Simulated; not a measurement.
Reactions of C4H7Cl (`C=CC(C)Cl`).

Program: an electronic-structure code. Geometries: PBE0-D4/def2-TZVP. ΔE: electronic, gas phase. CBS: MP2 limit from def2 TZ/QZ plus the TZ coupled-cluster correction, frozen cores. This one scheme is used for every species, atoms too. Functionals use def2-TZVPP. Open shells (•) are unrestricted, without spin–orbit coupling. Spin–orbit coupling would lower the free atoms: a little for C, Cl. def2 core potentials past Kr. Bonds to Br, I are less sure, by a few kJ/mol each and by 10 to 20 or more in all where they break to atoms, as the def2 sets lack core-valence functions. Scalar relativity is left out up to krypton. Each species was taken in one conformer, which may not be the lowest.

```json
{"reaction": "`C=CC(C)Cl` + `CB(N)N` → `CNB(C)N` + `C=CCCl`", "r2SCAN-D4 (kJ/mol)": "50", "MP2/CBS(def2) (kJ/mol)": "56"}
{"reaction": "`C=CC(C)Cl` + H₂S → `C=CC(C)S` + HCl", "r2SCAN-D4 (kJ/mol)": "-5", "MP2/CBS(def2) (kJ/mol)": "-9"}
{"reaction": "`C=CC(C)Cl` + H₂ → `C=CCC` + HCl", "r2SCAN-D4 (kJ/mol)": "-65", "MP2/CBS(def2) (kJ/mol)": "-62"}
{"reaction": "`C=CC(C)Cl` → `C=CCCl` + `[CH2]` (triplet)", "r2SCAN-D4 (kJ/mol)": "425", "MP2/CBS(def2) (kJ/mol)": "464"}
{"reaction": "`C=CC(C)Cl` → 4 C• + Cl• + 7 H•", "r2SCAN-D4 (kJ/mol)": "4768", "MP2/CBS(def2) (kJ/mol)": "4820"}
{"reaction": "`C=CC(C)Cl` + H₂ → `C=CCCl` + CH₄", "r2SCAN-D4 (kJ/mol)": "-57", "MP2/CBS(def2) (kJ/mol)": "-49"}
{"reaction": "`C=CC(C)Cl` + HI → `CC(Cl)I` + `C=C`", "r2SCAN-D4 (kJ/mol)": "33", "MP2/CBS(def2) (kJ/mol)": "21"}
{"reaction": "`C=CC(C)Cl` + `OB(Br)Br` → `COB(Br)Br` + `C=CCCl`", "r2SCAN-D4 (kJ/mol)": "61", "MP2/CBS(def2) (kJ/mol)": "68"}
{"reaction": "`C=CC(C)Cl` + `BN[SiH2][SiH3]` → `BN(C=C)[SiH2][SiH3]` + `CCCl`", "r2SCAN-D4 (kJ/mol)": "15", "MP2/CBS(def2) (kJ/mol)": "19"}
{"reaction": "`C=CC(C)Cl` + H–F → `CC(F)Cl` + `C=C`", "r2SCAN-D4 (kJ/mol)": "34", "MP2/CBS(def2) (kJ/mol)": "64"}
```

(1) Give the CCSD(T)/CBS values in the same order. (Estimate.)

Largest T1 diagnostic: 0.014, for `BN(C=C)[SiH2][SiH3]`.

Answers

(1) The program gave: 51, -7, -68, 449, 4750, -55, 26, 62, 19, 51 kJ/mol.

Wall-clock times of runs on species here (2 to 16 atoms): PBE0-D4/def2-TZVPP single point (21 runs), 0.05 to 12 s each on 2 to 4 threads, plus one NVIDIA H100 GPU for one of the runs; PBE0-D4/def2-TZVP vibrational analysis (19 runs), 0.15 s to 2.8 min each on 2 to 4 threads, plus one NVIDIA H100 GPU for one of the runs. They ran on various AMD EPYC and Arm Neoverse processors (where recorded). Some hosts and some GPUs were shared, so the times are rough. The program was a development build.
